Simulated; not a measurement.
A series at Sn: from `[CH3][Sn]([CH3])([CH3])[Cl]`, ligands are replaced one by one, each step taking up H–F and setting free CH₄; n counts the steps. PBE0-D4/def2-TZVP geometries.

CBS adds triple-zeta CCSD(T) − MP2 to the MP2 limit, frozen cores; atoms without spin–orbit coupling. Elements past krypton have def2 core potentials. Outer-core shells of Sn are correlated without core-valence functions. Spin–orbit coupling is left out.

| n | molecule | atomization energy, CCSD(T)/CBS (kJ/mol) |
| --- | --- | --- |
| 0 | `[CH3][Sn]([CH3])([CH3])[Cl]` | 4979.3 |
| 1 | `[CH3][Sn]([CH3])([F])[Cl]` | 3897.5 |
| 2 | `[CH3][Sn]([F])([F])[Cl]` | 2794.0 |
| 3 | `[F][Sn]([F])([F])[Cl]` | ? |

Task: By hand: fit a straight line y = ȳ + b (n − n̄) to the 3 given rows and predict n = 3.

Result: n̄ = 1.000, ȳ = 3890.27; Σ(n − n̄)(y − ȳ) = -2185.30, Σ(n − n̄)² = 2.000, so b = -1092.65 kJ/mol a step. Prediction: 3890.27 + (-1092.65) × (2.000) = 1705.0 kJ/mol.

Task: By hand: compare with the computed value, 1654.9 kJ/mol, and give the steps along the whole series.

Result: The line misses by -50.1 kJ/mol (computed minus predicted). Steps: -1081.8, -1103.5, -1139.1 kJ/mol.

The steps differ by up to 57.3 kJ/mol, small against a whole step but well beyond the method's doubt, so the ligands' effects don't simply add. The miss is 1.5 % of the series' range. The energies themselves are unsure by some kJ/mol a bond, though much of that is common to the series.

Wall-clock times of runs on species here (5 to 14 atoms): PBE0-D4/def2-TZVP relaxation (4 runs), 8 to 26 s each on 2 to 4 threads, plus one NVIDIA H100 GPU for 3 of the runs; PBE0-D4/def2-TZVP vibrational analysis (2 runs), 50 s to 2.7 min each on 2 to 4 threads, plus one NVIDIA H100 GPU for one of the runs. They ran on AMD EPYC 7R13 or Arm Neoverse V2. The hosts and some GPUs were shared, so the times are rough. The program was a development build.
